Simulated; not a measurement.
# Nudged elastic band run: BClFHS

input.yaml

```yaml
crystal:
  periodic: [false, false, false]
  atoms:
    - { symbol: F, position_ang: [-1.267382, -0.685747, 1.130254] }
    - { symbol: B, position_ang: [-0.454877, -0.228102, 0.180887] }
    - { symbol: S, position_ang: [1.18221, 0.361503, 0.691632] }
    - { symbol: Cl, position_ang: [-1.021921, -0.22666, -1.495137] }
    - { symbol: H, position_ang: [1.61187, 0.705405, -0.549035] }
basis:
  gaussian: { orbitals: "6-31G*" }
hamiltonian:
  xc: pbe
  dispersion: d4
neb:
  order_check: false
  images: 5
  f_tol: 0.05
  max_iterations: 60
  final_atoms:
    - { symbol: F, position_ang: [-0.84309718, -0.50962843, 1.09321109] }
    - { symbol: B, position_ang: [-0.42407178, -0.17345391, -0.12621665] }
    - { symbol: S, position_ang: [1.22230999, 0.52864858, -0.40643376] }
    - { symbol: Cl, position_ang: [-1.4996007, -0.41812765, -1.50406342] }
    - { symbol: H, position_ang: [1.59435967, 0.49896042, 0.90210375] }
  initial_path:
    images:
      - { positions_ang: [[-1.267382, -0.685747, 1.130254], [-0.454877, -0.228102, 0.180887], [1.18221, 0.361503, 0.691632], [-1.021921, -0.22666, -1.495137], [1.61187, 0.705405, -0.549035]] }
      - { positions_ang: [[-1.30088171, -0.70952334, 1.16682639], [-0.46122282, -0.22266128, 0.19161815], [1.1947885, 0.36622411, 0.69580593], [-0.98014907, -0.20922586, -1.51202166], [1.5973651, 0.70158537, -0.58362782]] }
      - { positions_ang: [[-1.33438141, -0.73329968, 1.20339879], [-0.46756865, -0.21722055, 0.20234929], [1.207367, 0.37094522, 0.69997987], [-0.93837714, -0.19179173, -1.52890631], [1.5828602, 0.69776574, -0.61822064]] }
      - { positions_ang: [[-1.36788112, -0.75707602, 1.23997118], [-0.47391447, -0.21177983, 0.21308044], [1.2199455, 0.37566633, 0.7041538], [-0.89660521, -0.17435759, -1.54579097], [1.5683553, 0.69394611, -0.65281346]] }
      - { positions_ang: [[-1.19295314, -0.67459349, 1.19105115], [-0.45730024, -0.19900452, 0.09998141], [1.22073366, 0.42666041, 0.33395795], [-1.09760371, -0.25561428, -1.53188178], [1.57702342, 0.62895088, -0.13450772]] }
      - { positions_ang: [[-1.01802516, -0.59211096, 1.14213112], [-0.44068601, -0.18622921, -0.01311762], [1.22152183, 0.47765449, -0.0362379], [-1.2986022, -0.33687097, -1.5179726], [1.58569155, 0.56395565, 0.38379801]] }
      - { positions_ang: [[-0.84309718, -0.50962843, 1.09321109], [-0.42407178, -0.17345391, -0.12621665], [1.22230999, 0.52864858, -0.40643376], [-1.4996007, -0.41812765, -1.50406342], [1.59435967, 0.49896042, 0.90210375]] }
```

Run as:

```bash
$ dft run input.yaml --threads 1 --pin off --max-ram 2048MiB --backend cpu --events-out ev --progress --plain --runs-dir out
```

Output, in part (warnings, iteration lines, the closing report on the highest movable image, with atoms numbered from 0):

```
NEB end point (image 0): max|allowed force component| = 3.573e-3 eV/Å (the criterion of neb.relax_end_points is 1.000e-2)
NEB end point (image 6): max|allowed force component| = 7.632e-4 eV/Å (the criterion of neb.relax_end_points is 1.000e-2)
NEB iter   1: max|band force component| = 1.592e2 eV/Å  barrier→ = 47.6049 eV  barrier← = 47.6142 eV  Δτ_max = 0.2000 Å  (178 SCF iters)
NEB iter   2: max|band force component| = 8.236e1 eV/Å  barrier→ = 19.4479 eV  barrier← = 19.4572 eV  Δτ_max = 0.1931 Å  (159 SCF iters)
NEB iter   3: max|band force component| = 4.369e1 eV/Å  barrier→ = 9.6005 eV  barrier← = 9.6098 eV  Δτ_max = 0.1918 Å  (163 SCF iters)
NEB iter   4: max|band force component| = 2.071e1 eV/Å  barrier→ = 4.3622 eV  barrier← = 4.3716 eV  Δτ_max = 0.1975 Å  (166 SCF iters)
NEB iter   5: max|band force component| = 8.520e0 eV/Å  barrier→ = 3.0011 eV  barrier← = 3.0105 eV  Δτ_max = 0.1959 Å  (166 SCF iters)
NEB iter   6: max|band force component| = 3.020e0 eV/Å  barrier→ = 2.3051 eV  barrier← = 2.3144 eV  Δτ_max = 0.1797 Å  (165 SCF iters)
NEB iter   7: max|band force component| = 3.183e0 eV/Å  barrier→ = 2.0391 eV  barrier← = 2.0484 eV  Δτ_max = 0.1052 Å  (155 SCF iters)
NEB iter   8: max|band force component| = 2.739e0 eV/Å  barrier→ = 1.7722 eV  barrier← = 1.7815 eV  Δτ_max = 0.0979 Å  (146 SCF iters)
NEB iter   9: max|band force component| = 2.627e0 eV/Å  barrier→ = 1.5081 eV  barrier← = 1.5175 eV  Δτ_max = 0.0976 Å  (147 SCF iters)
NEB iter  10: max|band force component| = 2.152e0 eV/Å  barrier→ = 1.2438 eV  barrier← = 1.2531 eV  Δτ_max = 0.0985 Å  (142 SCF iters)
NEB iter  11: max|band force component| = 1.302e0 eV/Å  barrier→ = 0.9973 eV  barrier← = 1.0066 eV  Δτ_max = 0.1021 Å  (147 SCF iters)
NEB iter  12: max|band force component| = 1.709e0 eV/Å  barrier→ = 0.8030 eV  barrier← = 0.8123 eV  Δτ_max = 0.0505 Å  (142 SCF iters)
NEB iter  13: max|band force component| = 1.423e0 eV/Å  barrier→ = 0.7102 eV  barrier← = 0.7195 eV  Δτ_max = 0.0505 Å  (139 SCF iters)
NEB iter  14: max|band force component| = 6.950e-1 eV/Å  barrier→ = 0.6427 eV  barrier← = 0.6520 eV  Δτ_max = 0.1014 Å  (142 SCF iters)
NEB iter  15: max|band force component| = 4.600e-1 eV/Å  barrier→ = 0.5575 eV  barrier← = 0.5668 eV  CI = image 3  Δτ_max = 0.1009 Å  (141 SCF iters)
NEB iter  16: max|band force component| = 5.074e-1 eV/Å  barrier→ = 0.5084 eV  barrier← = 0.5177 eV  CI = image 3  Δτ_max = 0.0503 Å  (142 SCF iters)
NEB iter  17: max|band force component| = 2.043e-1 eV/Å  barrier→ = 0.4956 eV  barrier← = 0.5049 eV  CI = image 3  Δτ_max = 0.0602 Å  (146 SCF iters)
NEB iter  18: max|band force component| = 1.472e-1 eV/Å  barrier→ = 0.4890 eV  barrier← = 0.4983 eV  CI = image 3  Δτ_max = 0.0038 Å  (147 SCF iters)
NEB iter  19: max|band force component| = 5.875e-2 eV/Å  barrier→ = 0.4889 eV  barrier← = 0.4982 eV  CI = image 3  Δτ_max = 0.0041 Å  (120 SCF iters)
NEB iter  20: max|band force component| = 3.050e-2 eV/Å  barrier→ = 0.4889 eV  barrier← = 0.4983 eV  CI = image 3  Δτ_max = 0.0000 Å  (256 SCF iters)
Total energy: -26756.01989933 eV, -983.2655954188 hartree
Atom 0 at    -0.902026    -0.830187     1.119265 Å, force     0.010456    -0.011746    -0.000443 eV/Å
Atom 1 at    -0.476997    -0.141338     0.068701 Å, force    -0.030500     0.029251     0.009711 eV/Å
Atom 2 at     0.872070     1.125533     0.253845 Å, force     0.012691    -0.012245    -0.001677 eV/Å
Atom 3 at    -1.285349    -0.436097    -1.469814 Å, force     0.004226    -0.010376    -0.008395 eV/Å
Atom 4 at     1.842202     0.208488    -0.013395 Å, force     0.003126     0.005115     0.000804 eV/Å
Dipole moment:     0.154572    -0.152052    -0.010571 e Å
```

It converged. A vibrational analysis at the climbing image gives one clearly imaginary mode, 413i cm⁻¹: a first-order saddle point.

Final band (atoms are numbered from 1 in the order of the input):

```
image  path coordinate (Å)  energy (eV)  dihedral Cl4–B2–S3–H5 (°)
    0                 0.00         0.00                          0
    1                 0.44         0.12                        -32
    2                 0.88         0.37                        -63
    3                 1.32         0.49                        -92
    4                 1.78         0.36                       -120
    5                 2.23         0.11                       -150
    6                 2.69        -0.01                       -180
```

Time of the run: 2.3 min on 1 CPU thread of a shared host.
